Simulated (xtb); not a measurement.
xtb input (GFN1-xTB):

```bash
xtb mol.xyz --gfn 1 --sp --chrg 0 --uhf 1
```
mol.xyz:
```
7

C      1.37220919     0.05691969     0.27367707
C     -0.09950901    -0.02585354     0.32379271
F     -0.66707625     1.09109808    -0.23801757
F     -0.54759369    -1.11787328    -0.37767525
H      1.85314723     1.01834462     0.36869248
H      1.95428907    -0.85154703     0.25047242
H     -0.51160793    -0.11221770     1.33725175
```

Output:

```
           -------------------------------------------------
          |                Calculation Setup                |
           -------------------------------------------------

           -------------------------------------------------
          |                 G F N 1 - x T B                 |
           -------------------------------------------------

        Reference                      10.1021/acs.jctc.7b00118
      * Hamiltonian:
        H0-scaling (s, p, d)           1.850000    2.250000    2.000000
        zeta-weighting                 0.000000
      * Dispersion:
        s8                             2.400000
        a1                             0.630000
        a2                             5.000000
        s9                             0.000000
      * Repulsion:
        kExp                           1.500000
        rExp                           1.000000
      * Coulomb:
        alpha                          2.000000
        third order                    atomic
        anisotropic                    false
      * Halogen bond correction:
        rad-scale                      1.300000
        damping                        0.440000

          ...................................................
          :                      SETUP                      :
          :.................................................:
          :  # basis functions                  22          :
          :  # atomic orbitals                  22          :
          :  # shells                           14          :
          :  # electrons                        25          :
          :  # halogen bonds                     0          :
          :  max. iterations                   250          :
          :  Hamiltonian                  GFN1-xTB          :
          :  restarted?                      false          :
          :  GBSA solvation                  false          :
          :  PC potential                    false          :
          :  electronic temp.          300.0000000     K    :
          :  accuracy                    1.0000000          :
          :  -> integral cutoff          0.2500000E+02      :
          :  -> integral neglect         0.1000000E-07      :
          :  -> SCF convergence          0.1000000E-05 Eh   :
          :  -> wf. convergence          0.2000000E-04 e    :
          :  Broyden damping             0.4000000          :
          :  net charge                          0          :
          :  unpaired electrons                  1          :
          ...................................................

 iter      E             dE          RMSdq      gap      omega  full diag
   1    -16.0694165 -0.160694E+02  0.715E+00    6.40       0.0  T
   2    -16.1269637 -0.575472E-01  0.419E+00    6.92       1.0  T
   3    -16.1273150 -0.351240E-03  0.133E+00    7.13       1.0  T
   4    -16.1273827 -0.677613E-04  0.947E-02    7.16       1.0  T
   5    -16.1274009 -0.181497E-04  0.151E-02    7.12       2.5  T
   6    -16.1274020 -0.116908E-05  0.418E-03    7.11       9.0  T
   7    -16.1274022 -0.134511E-06  0.127E-03    7.11      29.7  T
   8    -16.1274022 -0.895100E-08  0.450E-04    7.11      84.1  T
   9    -16.1274022 -0.144475E-08  0.338E-05    7.11    1119.7  T
  10    -16.1274022 -0.638423E-11  0.120E-07    7.11  100000.0  T

   *** convergence criteria satisfied after 10 iterations ***

         #    Occupation            Energy/Eh            Energy/eV
      -------------------------------------------------------------
         1        2.0000           -0.8723483             -23.7378
       ...           ...                  ...                  ...
         7        2.0000           -0.5956450             -16.2083
         8        2.0000           -0.5601034             -15.2412
         9        2.0000           -0.5460351             -14.8584
        10        2.0000           -0.5402542             -14.7011
        11        2.0000           -0.5385497             -14.6547
        12        2.0000           -0.5028729             -13.6839
        13        1.0000           -0.3975665             -10.8183 (HOMO)
        14                         -0.1361069              -3.7037 (LUMO)
        15                         -0.1283258              -3.4919
        16                         -0.0909379              -2.4745
        17                         -0.0425081              -1.1567
        18                         -0.0273385              -0.7439
       ...                                ...                  ...
        22                          0.3636798               9.8962
      -------------------------------------------------------------
                  HL-Gap            0.2614597 Eh            7.1147 eV
             Fermi-level           -0.3585282 Eh           -9.7560 eV

 SCC (total)                   0 d,  0 h,  0 min,  0.003 sec
 SCC setup                      ...        0 min,  0.000 sec (  1.692%)
 Dispersion                     ...        0 min,  0.000 sec (  0.722%)
 classical contributions        ...        0 min,  0.000 sec (  0.302%)
 integral evaluation            ...        0 min,  0.001 sec ( 23.176%)
 iterations                     ...        0 min,  0.001 sec ( 28.038%)
 molecular gradient             ...        0 min,  0.001 sec ( 43.577%)
 printout                       ...        0 min,  0.000 sec (  2.330%)

         :::::::::::::::::::::::::::::::::::::::::::::::::::::
         ::                     SUMMARY                     ::
         :::::::::::::::::::::::::::::::::::::::::::::::::::::
         :: total energy             -16.045727512342 Eh    ::
         :: gradient norm              0.024712203731 Eh/a0 ::
         :: HOMO-LUMO gap              7.114679217441 eV    ::
         ::.................................................::
         :: SCC energy               -16.127402182121 Eh    ::
         :: -> electrostatic           0.042763510053 Eh    ::
         :: repulsion energy           0.082923802833 Eh    ::
         :: dispersion energy         -0.001249133054 Eh    ::
         :: halogen bond corr.         0.000000000000 Eh    ::
         :: add. restraining           0.000000000000 Eh    ::
         :: total charge              -0.000000000000 e     ::
         :::::::::::::::::::::::::::::::::::::::::::::::::::::

           -------------------------------------------------
          |                Property Printout                |
           -------------------------------------------------

    * Orbital Energies and Occupations

         #    Occupation            Energy/Eh            Energy/eV
      -------------------------------------------------------------
         1        2.0000           -0.8723483             -23.7378
         2        2.0000           -0.8666717             -23.5833
         3        2.0000           -0.6919876             -18.8299
         4        2.0000           -0.6519149             -17.7395
         5        2.0000           -0.6246119             -16.9966
         6        2.0000           -0.6130489             -16.6819
         7        2.0000           -0.5956450             -16.2083
         8        2.0000           -0.5601034             -15.2412
         9        2.0000           -0.5460351             -14.8584
        10        2.0000           -0.5402542             -14.7011
        11        2.0000           -0.5385497             -14.6547
        12        2.0000           -0.5028729             -13.6839
        13        1.0000           -0.3975665             -10.8183 (HOMO)
        14                         -0.1361069              -3.7037 (LUMO)
        15                         -0.1283258              -3.4919
        16                         -0.0909379              -2.4745
Note: The following floating-point exceptions are signalling: IEEE_DENORMAL
normal termination of xtb
        17                         -0.0425081              -1.1567
        18                         -0.0273385              -0.7439
        19                          0.1415309               3.8513
        20                          0.2715026               7.3880
        21                          0.2885587               7.8521
        22                          0.3636798               9.8962
      -------------------------------------------------------------
                  HL-Gap            0.2614597 Eh            7.1147 eV
             Fermi-level           -0.3585282 Eh           -9.7560 eV

  Mulliken/CM5 charges         n(s)   n(p)   n(d)
     1C    -0.09825 -0.19656   1.079  3.019  0.000
     2C     0.44412  0.42588   1.031  2.525  0.000
     3F    -0.27018 -0.29519   1.828  5.442  0.000
     4F    -0.27018 -0.29519   1.828  5.442  0.000
     5H     0.06747  0.12078   0.933  0.000  0.000
     6H     0.06747  0.12078   0.933  0.000  0.000
     7H     0.05955  0.11950   0.940  0.000  0.000

Wiberg/Mayer (AO) data.
largest (>0.10) Wiberg bond orders for each atom

 ---------------------------------------------------------------------------
     #   Z sym  total        # sym  WBO       # sym  WBO       # sym  WBO
 ---------------------------------------------------------------------------
     1   6 C    3.143 --     2 C    1.066     6 H    0.981     5 H    0.981
     2   6 C    3.806 --     1 C    1.066     7 H    0.925     3 F    0.906
                             4 F    0.906
     3   9 F    1.020 --     2 C    0.906
     4   9 F    1.020 --     2 C    0.906
     5   1 H    1.000 --     1 C    0.981
     6   1 H    1.000 --     1 C    0.981
     7   1 H    1.024 --     2 C    0.925
 ---------------------------------------------------------------------------

Topologies differ in total number of bonds
Writing topology from bond orders to xtbtopo.mol

 dipole moment from electron density (au)
     X       Y       Z
   0.6768  -0.0174   0.8539  total (Debye):    2.770

           -------------------------------------------------
          | TOTAL ENERGY              -16.045727512342 Eh   |
          | GRADIENT NORM               0.024712203731 Eh/α |
          | HOMO-LUMO GAP               7.114679217441 eV   |
           -------------------------------------------------

------------------------------------------------------------------------
------------------------------------------------------------------------
 total:
 SCF:
```
